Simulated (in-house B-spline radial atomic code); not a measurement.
Settings and results of a run for an ion of nuclear charge 41.5 with 40 electrons. Level of theory: Dirac-Hartree-Fock, average of configuration, Fermi nucleus of rms radius 4.324 fm; calculated with a radial B-spline atomic code at the basis-set limit.

Command:
```bash
python run_scf.py task.json out
```
Settings (nuclear radius in fm, mass in u):
```
Z                41.5
configuration    [Kr] 4d4
hamiltonian      dirac
method           hf
spin_polarised   False
nucleus          fermi
rms_radius       4.324
atomic_mass      92.90637
speed_of_light   137.035999084
```

Output (hartree, bohr):
```
 radial grid: 77 intervals, B-splines of order 8, outer radius 47.2727 bohr

 iter        energy (Eh)    residual
    1       -3927.231742    5.29e-01
    2       -3930.039368    1.66e-01
    3       -3931.167672    4.25e-02
    4       -3931.251294    9.78e-03
    5       -3931.256209    6.44e-03
    6       -3931.257725    1.01e-03
    7       -3931.257749    1.70e-04
    8       -3931.257749    5.50e-05
    9       -3931.257750    1.29e-06
   10       -3931.257750    9.92e-08

 total energy                     -3931.25775
 kinetic                            4073.8499
 electron-nucleus                  -9482.1219
 electron-electron                  1477.0143

 orbital      occ     eigenvalue          <r>       <r^2>       <1/r>       r_max    small
 1s1/2      2.000      -721.0065    0.0356136  0.00171131      42.976     0.02318  2.29e-02
 2s1/2      2.000      -104.4602     0.155184   0.0284584     9.79508      0.1312  4.71e-03
 2p1/2      2.000       -95.6786     0.132735   0.0216306     9.73486      0.1025  4.68e-03
 2p3/2      4.000       -91.9406      0.13721   0.0229872     9.28587      0.1062  4.53e-03
 3s1/2      2.000       -19.1700     0.432977    0.214731     3.35049      0.3884  1.25e-03
 3p1/2      2.000       -15.7912     0.428864    0.214052     3.24055      0.3768  1.19e-03
 3p3/2      4.000       -15.1574     0.438819    0.223904     3.13576      0.3857  1.16e-03
 3d3/2      4.000        -9.2190     0.420667    0.212616     2.92936      0.3279  1.03e-03
 3d5/2      6.000        -9.1013     0.424072    0.215923     2.90173      0.3306  1.02e-03
 4s1/2      2.000        -3.2443       1.1409     1.47352     1.18085       1.013  2.57e-04
 4p1/2      2.000        -2.1931       1.2523     1.79448     1.06378       1.083  2.16e-04
 4p3/2      4.000        -2.1034      1.28057     1.87639     1.03546       1.106  2.08e-04
 4d3/2      1.600        -0.7208      1.84333     4.07065    0.716124       1.412  1.07e-04
 4d5/2      2.400        -0.7139      1.86072     4.14697    0.708729       1.425  1.05e-04
```


For the Dirac Hamiltonian the kinetic term is c α·p + (β - 1)c².

Timing: the calculation behind this needed 1 s of wall time on one thread (processor not recorded).
